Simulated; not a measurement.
Results at the PBE0-D4/def2-TZVP geometry: HOMO energy (B3LYP/def2-TZVPP) -7.96 eV; HOMO–LUMO gap (ωB97M-V/def2-TZVPP) 12.02 eV; HOMO–LUMO gap (PBE/def2-TZVPP) 5.39 eV.

**Question.** Which molecule gave them?
A. `OC1([SiH3])CC1`
B. `B[C](=C)[AlH][CH3]`
C. `B[O][GeH3]`
D. `[CH3][Zn][O]C=N`

**Answer.** C. The others give `[CH3][Zn][O]C=N`: -7.27, 10.62, 4.58; `B[C](=C)[AlH][CH3]`: -7.30, 9.49, 3.06; `OC1([SiH3])CC1`: -7.15, 11.79, 5.67.

B3LYP here is the variant with VWN-RPA as its local correlation; programs differ in this.

Wall-clock times of runs on species here: PBE0-D4/def2-TZVP vibrational analysis (2 runs), 89 s to 2.9 min each. They ran on 2 to 4 threads of Arm Neoverse V1 or Arm Neoverse V2. Shared hosts; development build.
